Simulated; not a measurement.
Start from `N/C=C\F` and change one atom or group to get `F/C=[CH]\[GeH2][F]`.

PBE0-D4/def2-TZVP geometries, multiplicity 1. Each molecule was computed in one conformer, which needn't be the lowest.

Scalar relativity is left out up to krypton.

```csv
property,`N/C=C\F`
HOMO energy (ωB97M-V/def2-TZVPP) / eV,-8.27
LUMO energy (B3LYP/def2-TZVPP) / eV,0.62
HOMO energy (PBE/def2-TZVPP) / eV,-4.79
HOMO–LUMO gap (B3LYP/def2-TZVPP) / eV,6.46
HOMO–LUMO gap (PBE/def2-TZVPP) / eV,4.90
HOMO energy (PBE0/def2-TZVPP) / eV,-6.03
```

(1) Give the same properties after the change, and the shifts. (Best estimate.)

## Answers

(1) The calculation gave: 
```csv
property,`F/C=[CH]\[GeH2][F]`,shift
HOMO energy (ωB97M-V/def2-TZVPP) / eV,-10.35,-2.08
LUMO energy (B3LYP/def2-TZVPP) / eV,-0.81,-1.43
HOMO energy (PBE/def2-TZVPP) / eV,-6.86,-2.07
HOMO–LUMO gap (B3LYP/def2-TZVPP) / eV,7.08,0.62
HOMO–LUMO gap (PBE/def2-TZVPP) / eV,5.33,0.43
HOMO energy (PBE0/def2-TZVPP) / eV,-8.11,-2.08
```

With PBE0 the HOMO falls by 2.08 eV and the LUMO falls by 1.56 eV, so the gap widens by about 0.52 eV. PBE moves the HOMO by -2.07 eV and ωB97M-V by -2.08 eV.

B3LYP here is the variant with VWN-RPA as its local correlation; programs differ in this.

Positive LUMOs are unbound, so they and the gaps depend on the basis.

Wall-clock times of runs on species here (8 to 9 atoms): PBE0-D4/def2-TZVPP single point (2 runs), 2 to 3.3 s each on 2 to 4 threads; B97M-V/def2-TZVPP single point, 7 s on 2 threads; PBE0-D4/def2-TZVP vibrational analysis, 64 s on 2 threads; PBE0-D4/def2-TZVP relaxation (2 runs), 18 s to 3.6 min each on 2 to 4 threads. They ran on Arm Neoverse V1 or Arm Neoverse V2. The hosts were shared, and the program was a development build.
